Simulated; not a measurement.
Mulliken charges of `[CH3][AlH][CH]=O` from r2SCAN/def2-TZVPP (PBE0-D4/def2-TZVP geometry).

```tsv
atom	x (Å)	y (Å)	z (Å)	charge (e)
C1	-0.624	0.804	-1.112	-0.393
Al2	-0.022	-0.784	-0.171	0.561
C3	0.890	-0.495	1.623	0.029
O4	0.950	0.637	2.055	-0.285
H5	-0.088	0.924	-2.060	0.067
H6	-0.462	1.705	-0.515	0.091
H7	-1.687	0.741	-1.364	0.069
H8	-0.206	-2.266	-0.721	-0.159
H9	1.337	-1.312	2.246	0.020
```

By hand: the dipole of these point charges (1 e Å = 4.8032 D).

Σ q r = (-0.117, -0.349, -0.317) e Å, of length 0.486 e Å = 2.33 D.

How does the dipole of the full density compare? (Estimate.)

The calculation gave: (-0.090, -0.238, -0.262) e Å, 1.75 D; the point charges give 1.33 times that, at 5° from its direction.

Point charges leave out the atoms' own dipoles, such as those of lone pairs, and Mulliken's split depends on the basis, so the two needn't agree.

Wall times of runs on this molecule (9 atoms): PBE0-D4/def2-TZVPP single point, 2.9 s; PBE0-D4/def2-TZVP relaxation, 34 s; PBE0-D4/def2-TZVP vibrational analysis, 2.2 min. They ran on 2 threads of Arm Neoverse V1. The hosts were shared with other jobs. The program was a development build.
